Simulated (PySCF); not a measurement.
Si(AsH2)2(F)(H) (As₂FH₅Si), SMILES F[SiH]([AsH2])[AsH2]. Atoms are numbered in the order given.

```xyz
9

Si     0.3661    -0.8002     0.2178
F      0.7690    -1.8006    -1.0286
As    -1.9920    -0.4493     0.1479
As     1.5977     1.2198    -0.0794
H      0.6914    -1.5321     1.4935
H     -1.8646     0.4473     1.3973
H     -1.8324     0.7653    -0.7879
H      1.1024     1.6914     1.3031
H      2.8687     0.6066     0.5431
```
Charge 0, spin multiplicity 1.

Geometry optimised at PBE-D3(BJ)/def2-SVP.

Computed with PBE/def2-TZVP (PySCF).

ESP charges are fitted to the potential on shells at 1.4 to 2.0 van der Waals radii. Atomic charges (e):

| atom | Mulliken | ESP fit | meta-Löwdin | IAO | Löwdin |
|---|---|---|---|---|---|
| Si1 | 0.38 | 0.44 | 0.72 | 0.78 | -0.22 |
| F2 | -0.29 | -0.23 | -0.49 | -0.52 | -0.02 |
| As3 | -0.16 | -0.12 | -0.11 | -0.06 | 0.14 |
| As4 | -0.16 | -0.13 | -0.11 | -0.06 | 0.13 |
| H5 | -0.03 | -0.10 | -0.09 | -0.12 | -0.04 |
| H6 | 0.06 | 0.03 | 0.02 | -0.01 | 0.00 |
| H7 | 0.07 | 0.04 | 0.02 | -0.01 | 0.00 |
| H8 | 0.07 | 0.01 | 0.02 | -0.01 | 0.00 |
| H9 | 0.07 | 0.05 | 0.02 | 0.00 | 0.00 |

Q: Give the Mayer and Wiberg (Löwdin basis) orders of the bonds. (Estimate from the structure and the level; the computed values follow.)

A: 
| bond | Mayer | Wiberg |
|---|---|---|
| Si1–F2 | 1.09 | 1.70 |
| Si1–As3 | 1.04 | 1.35 |
| Si1–As4 | 1.03 | 1.35 |
| Si1–H5 | 0.88 | 0.92 |
| As3–H6 | 0.93 | 0.96 |
| As3–H7 | 0.94 | 0.97 |
| As4–H8 | 0.93 | 0.96 |
| As4–H9 | 0.94 | 0.97 |
